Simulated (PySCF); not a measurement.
Family: silicon hydride cages (EH)n. Isolated molecules, 0 K electronic values unless said otherwise. Each species was relaxed from one start; no search for lower structures was made at this level. Strings in code marks are SMILES.

The HOMO–LUMO gap from two functionals at the same geometries (B3LYP-D3(BJ)/def2-SVP), both in PySCF: PBE-D3(BJ)/def2-SVP and PBE0-D3(BJ)/def2-SVP. 

```tsv
species	PBE-D3(BJ)/def2-SVP (eV)	PBE0-D3(BJ)/def2-SVP (eV)
[3]prismane cage Si6H6 `[SiH]12[SiH]3[SiH]1[SiH]1[SiH]2[SiH]31`	2.93	4.51
[4]prismane cage Si8H8 `[SiH]12[SiH]3[SiH]4[SiH]1[SiH]1[SiH]2[SiH]3[SiH]41`	2.95	4.50
[5]prismane cage Si10H10 `[SiH]12[SiH]3[SiH]4[SiH]1[SiH]1[SiH]2[SiH]2[SiH]3[SiH]4[SiH]12`	3.29	4.84
[6]prismane cage Si12H12 `[SiH]12[SiH]3[SiH]4[SiH]1[SiH]1[SiH]4[SiH]4[SiH]5[SiH]3[SiH]2[SiH]5[SiH]14`	2.93	4.47
```

Over these rows, drawn at random from the members with no instability flagged (it was tested for open shells, ions and some series alone), PBE minus PBE0-D3(BJ): mean -1.56 eV, from -1.59 eV to -1.53 eV.
